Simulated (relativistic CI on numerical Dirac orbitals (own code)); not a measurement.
Rn67+: sensitivity of the levels to the model

Base calculation: Dirac-Coulomb-Breit CI, KLI orbitals optimised for each configuration, a model potential for QED, unscaled Slater integrals.

CI space (outside the closed core [Ne]): 3s2.3p6.3d, 3s2.3p5.3d2, 3s.3p6.3d2, 3s2.3p6.4s, 3s2.3p6.4p, 3s2.3p6.4d, 3s2.3p5.3d.4s, 3s2.3p6.4f, 3s2.3p5.3d.4p, 3p6.3d3, 3p5.3d4, 3p5.3d3.4s. Double excitations out of closed p, d and f shells are left out; levels of such configurations are missing from the list, as are those of other unlisted configurations, and high levels can miss mixing partners. These lack a partner that the ground configuration has and come out too high: 3s2.3p5.3d.4p.

The lowest level and the first level of each name with at least 55 % of one term (blank where a level has no safe partner in the second run):

| Level | Base (eV) | Shift (eV) |
| --- | --- | --- |
| 3s2.3p6.3d 2D_3/2 | 0.00 | 0.00 |
| 3s2.3p6.3d 2D_5/2 | 156.05 | -156.05 |
| 3s2.3p5.3d2 4D°_1/2 | 313.39 | -46.96 |
| 3s2.3p5.3d2 4G°_9/2 | 462.17 | -182.37 |
| 3s2.3p5.3d2 2H°_11/2 | 475.37 |  |
| 3s2.3p5.3d2 2G°_9/2 | 497.11 |  |
| 3s2.3p5.3d2 2F°_5/2 | 528.63 |  |
| 3s2.3p5.3d2 2P°_1/2 | 536.09 | -235.13 |
| 3s2.3p5.3d2 4G°_11/2 | 617.49 |  |
| 3s.3p6.3d2 4F_3/2 | 1310.48 | -801.15 |
| 3s.3p6.3d2 4F_7/2 | 1462.51 | -953.18 |
| 3s.3p6.3d2 4P_3/2 | 1475.79 | -948.57 |
| 3s.3p6.3d2 2G_9/2 | 1482.54 |  |
| 3s.3p6.3d2 2F_5/2 | 1486.37 |  |
| 3s.3p6.3d2 2G_7/2 | 1493.26 |  |
| 3s.3p6.3d2 2P_1/2 | 1503.10 | -945.50 |
| 3s.3p6.3d2 4F_9/2 | 1620.25 |  |

At this charge energies of transitions that change n are usually good to better than 1 %, and those within a shell (Δn = 0) to a few per cent.

Problem. One thing was changed in a second run, which moved the levels as shown. Which?
A. configuration mixing switched off
B. QED terms removed
C. Breit term removed
D. non-relativistic limit

Solution. D. Non-relativistic limit. Without relativity the fine structure collapses and s electrons lose their extra binding.

LS names give the leading component of a level, which can be under half, so a name can repeat, a term be missing and a line seem to break the LS rules.

Time and hardware: of two timed runs behind this, the shorter took 0.28 s of wall time and the longer 0.48 s, on one thread of Intel Xeon Platinum 8488C (Sapphire Rapids). The hosts were shared, so the times are rough.
